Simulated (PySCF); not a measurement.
Species: C₄H₄F₃OSe (charge -1).
SMILES with atom numbers: `[CH3:1][O:2][C@@H:3]([Se-:4])[C:5]([F:6])=[C:7]([F:8])[F:9]` (hydrogens: H10, H11, H12 on C1; H13 on C3)

Cartesian coordinates in Å at the GFN2-xTB level; atoms count from 1:
```xyz
13
C4H4F3OSe angstrom
C      2.0262   -0.4998    0.4534
O      0.6908   -0.1000    0.6186
C      0.0879    0.2812   -0.5750
Se     0.0040   -1.1340   -1.9595
C     -1.3043    0.7069   -0.2954
F     -1.7237    1.8253   -0.9292
C     -2.1691    0.0930    0.5023
F     -1.9312   -0.9918    1.2236
F     -3.4240    0.5178    0.7318
H      2.3751   -0.8373    1.4279
H      2.6440    0.3379    0.1001
H      2.0936   -1.3170   -0.2710
H      0.6264    1.1182   -1.0453
```

A PySCF run (density fitting, gas phase, GFN2-xTB geometry) gave HOMO 0.74 eV, LUMO 3.71 eV.

Question: Which of these levels was it?
A. BP86/6-311G**
B. WP04/pcseg-1
C. wB97X-D/pcSseg-1
D. PBE0/pcSseg-1
E. KT2/aug-cc-pVDZ

Answer: A. It is BP86/6-311G**. All candidates on this geometry:

```json
{"level and settings": "KT2/aug-cc-pVDZ, fitting basis def2-universal-jkfit, start guess huckel", "kind": "GGA", "basis functions": "256", "SCF cycles": "20", "E (Eh)": "-2948.1890", "HOMO (eV)": "0.28", "LUMO (eV)": "2.47"}
{"level and settings": "BP86/6-311G**, fitting basis def2-universal-jkfit", "kind": "GGA", "basis functions": "212", "SCF cycles": "14", "E (Eh)": "-2931.5067", "HOMO (eV)": "0.74", "LUMO (eV)": "3.71"}
{"level and settings": "WP04/pcseg-1, damping 0.3 at the start, DIIS from the seventh cycle", "kind": "global hybrid fitted to proton shifts", "basis functions": "159", "SCF cycles": "17", "E (Eh)": "-2953.1483", "HOMO (eV)": "-1.06", "LUMO (eV)": "2.43"}
{"level and settings": "PBE0/pcSseg-1", "kind": "global hybrid", "basis functions": "197", "SCF cycles": "12", "E (Eh)": "-2929.9898", "HOMO (eV)": "-0.08", "LUMO (eV)": "4.75"}
{"level and settings": "wB97X-D/pcSseg-1", "kind": "range-separated hybrid", "basis functions": "197", "SCF cycles": "13", "E (Eh)": "-2930.7195", "HOMO (eV)": "-1.86", "LUMO (eV)": "6.51"}
```

The nearest other candidate, by the summed differences of HOMO and LUMO, is KT2/aug-cc-pVDZ: its HOMO differs by -0.46 eV and its LUMO by -1.24 eV. wB97X-D ran without the empirical dispersion term, which would shift the total energy alone. Cycle counts include a coarse-grid stage where the run had one. All basis functions are spherical, in the Pople sets too. KT2 and WP04 were designed for NMR shieldings or shifts; total energies of different functionals aren't comparable. The HOMO energy is positive at BP86/6-311G** and KT2/aug-cc-pVDZ; such an orbital is held in place by the finite basis.

Time and hardware: 5 timed runs behind this (inputs of 13 atoms) took 22 to 94 s of wall time each (median 35 s), on one thread of AMD EPYC 7R13. Among them: wB97X-D/pcSseg-1 NMR shielding, 33 s; PBE0/pcSseg-1 NMR shielding, 35 s; KT2/aug-cc-pVDZ NMR shielding, 94 s. The times give a sense of scale, and aren't a controlled comparison. The hosts were shared with other jobs, which can slow a run.
